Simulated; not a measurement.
Isolated molecules relaxed with PBE0-D4/def2-TZVP; ΔE leaves out vibrations. CBS: MP2 limit from def2 TZ/QZ plus the TZ coupled-cluster correction, frozen cores. This one scheme is used for every species. Elements past krypton have def2 core potentials. For I outer-core shells are correlated without core-valence functions, which leaves a few kJ/mol of doubt a bond. One conformer a species, not always the lowest.

`C=C(N)CI` + `BO` → `BOC(=C)N` + `CI`  (substitution at a C–C bond)

```tsv
species	HF/def2-QZVPP energy (Eh)
`C=C(N)CI`	-468.26455
`BO`	-101.37817
`BOC(=C)N`	-233.33902
`CI`	-336.29321
```

(1) Work out ΔE.

Largest T1 diagnostic among the species: 0.014.

Answers

(1) ΔE = (-233.33902) + (-336.29321) − (-468.26455) − (-101.37817) = 0.01049 Eh = +0.29 eV. CCSD(T)/CBS gives +0.50 eV.

The D4 term adds +0.07 eV with B3LYP and +0.04 eV with PBE0; it sums over pairs of atoms, weighted by their polarisabilities, and B3LYP, whose exchange is more repulsive, gets the larger term. In def2-TZVPP, CCSD(T) changes the Hartree–Fock value by +0.19 eV (the triples alone add +0.02 eV) and MP2 changes it by +0.28 eV.

B3LYP here is the variant with VWN-RPA as its local correlation; programs differ in this.

Wall-clock times of runs on species here (5 to 11 atoms): PBE0-D4/def2-TZVPP single point (4 runs), 0.6 to 2.6 s each; CCSD(T)/def2-TZVPP single point (4 runs), 2.5 s to 2.6 min each. They ran on 2 to 4 threads of Arm Neoverse V1 or Intel Xeon at 2.6 GHz (where recorded). Some hosts were shared with other jobs. The program was a development build.
